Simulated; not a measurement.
Values are calculated unless marked as measured or tabulated.
U II, configuration [Rn] 5f2 6d1 7p2 (not the ground configuration). Code: a radial shooting solver on a logarithmic mesh with Libxc functionals. Model: scalar-relativistic Kohn-Sham, PBEsol, spin-polarised, spherical densities, finite nucleus; open shells are filled with parallel spins first (spin-orbit coupling, left out, can overturn this in heavy ions); Fermi nuclear charge, rms radius 5.8571 fm. Some entries of the table are withheld. Estimate them.

orbital  occ.  eigenvalue (hartree)  <r> (bohr)  r(max) (bohr)
1s up       1             -4259.131     0.01366       0.008134
1s down     1             -4259.131     0.01366       0.008134
2s up       1             -796.9214     0.05735        0.04833
2s down     1             -796.9203     0.05735        0.04833
2p up       3             -662.7973     0.05341        0.04128
2p down     3             -662.7962     0.05341        0.04128
3s up       1             -201.6400      0.1479         0.1368
3s down     1             -201.6326      0.1479         0.1368
3p up       3             -164.3826      0.1521         0.1395
3p down     3             -164.3749      0.1521         0.1395
3d up       5             -131.9104      0.1384         0.1140
3d down     5             -131.9040      0.1384         0.1140
4s up       1             -51.77712      0.3204         0.3046
4s down     1             -51.77138      0.3204         0.3046
4p up       3             -39.59655      0.3450         0.3254
4p down     3             -39.59145      0.3450         0.3255
4d up       5             -27.29586      0.3581         0.3285
4d down     5             -27.29025      0.3581         0.3285
4f up       7             -14.25650      0.3546         0.2853
4f down     7             -14.24844      0.3546         0.2854
5s up       1             -11.94052      0.6672         0.6333
5s down     1             -11.91404      0.6666         0.6330
5p up       3              -8.17029      0.7508         0.7036
5p down     3              -8.13607      0.7499         0.7030
5d up       5              -4.18836      0.8810         0.7960
5d down     5              -4.14520      0.8793         0.7949
6s up       1              -2.25768         (1)          1.341
6s down     1              -2.20243         (2)          1.340
6p up       3              -1.31931       1.762          1.589
6p down     3              -1.26586       1.762          1.589
5f up       2              -0.62820       1.368          1.045
5f down     0              -0.57472       1.365          1.042
6d up       1                   (3)       2.641            (4)
6d down     0                   (5)       2.607            (6)
7p up       2              -0.28447       4.435          4.054

Answer. 
(1) 6s up <r> (bohr): 1.451
(2) 6s down <r> (bohr): 1.452
(3) 6d up eigenvalue (hartree): -0.45200
(4) 6d up r(max) (bohr): 2.187
(5) 6d down eigenvalue (hartree): -0.39709
(6) 6d down r(max) (bohr): 2.177

Timing: the calculation behind this took 0.39 s (wall time) on one thread (processor not recorded).
